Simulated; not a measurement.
Species: Li+. Configuration: 1s1 2p1 (not the ground configuration).

All-electron calculation, scalar-relativistic Kohn-Sham, exchange-only LDA, spin-polarised, spherical densities, point nucleus; open shells are filled with parallel spins first. Program: a radial shooting solver on a logarithmic mesh with Libxc functionals.

Energy parts (hartree):
| part | energy |
|---|---|
| total | -4.88203 |
| kinetic | 4.88308 |
| electron-nucleus | -10.41494 |
| Hartree | 1.63405 |
| exchange | -0.98422 |

Orbitals (lengths in bohr, moments of r in powers of bohr):
1s up: occ. 1; eigenvalue (hartree) -3.20913; <r^4> 0.3401
2s up: occ. 0; eigenvalue (hartree) -0.44675; <r^4> 96.06
2p up: occ. 1; eigenvalue (hartree) -0.36692; <r^4> 92.44
3p up: occ. 0; eigenvalue (hartree) -0.10278; <r^4> 5051

The highest occupied level is 2p up at -9.985 eV. The configuration is held as typed, so some empty levels lie below it. The density falls to 0.001 e/bohr^3 at r = 3.53 bohr.

Time and hardware: the run behind this took 0.06 s of wall time on one thread (processor not recorded).
